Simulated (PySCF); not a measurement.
Predicted microwave data (PySCF 2.14.0, PBE0-D3(BJ)/def2-SVP geometry optimisation, gas phase) for one isomer of C3H4F2Si:

```
Rotational constants : A = 8797, B = 1007, C = 934.4 MHz
Dipole components    : |μa| = 1.45 D, |μb| = 0.00 D, |μc| = 1.28 D
Inertial defect      : -18.24 u·Å²
κ                    : -0.98
```

Question: Which candidate fits, each taken in the one conformer that was computed?
A. `[SiH3]C#CC(F)F`
B. `FCC#C[SiH2]F`

Answer: A. It is FC(F)C#C[SiH3], a near-prolate asymmetric top. The candidates at the same level (rigid rotor, commonest isotopes):

```tsv
SMILES	A (MHz)	B (MHz)	C (MHz)	μa (D)	μb (D)	μc (D)	Δ (u·Å²)	point group	rotor
FC(F)C#C[SiH3]	8797	1007	934.4	1.45	0.00	1.28	-18.24	–	near-prolate asymmetric top
FCC#C[SiH2]F	12206	891.4	843.6	0.67	0.48	0.04	-9.33	Cs	near-prolate asymmetric top
```

`FCC#C[SiH2]F` has A 39 % too high. No structure here is proved a minimum.

Cost: of two timed runs behind this (PBE0-D3(BJ)/def2-SVP geometry optimisation; inputs of 10 atoms), the shorter took 29 s of wall time and the longer 38 s, on one thread of Arm Neoverse V1. The hosts were shared, so the times are rough.
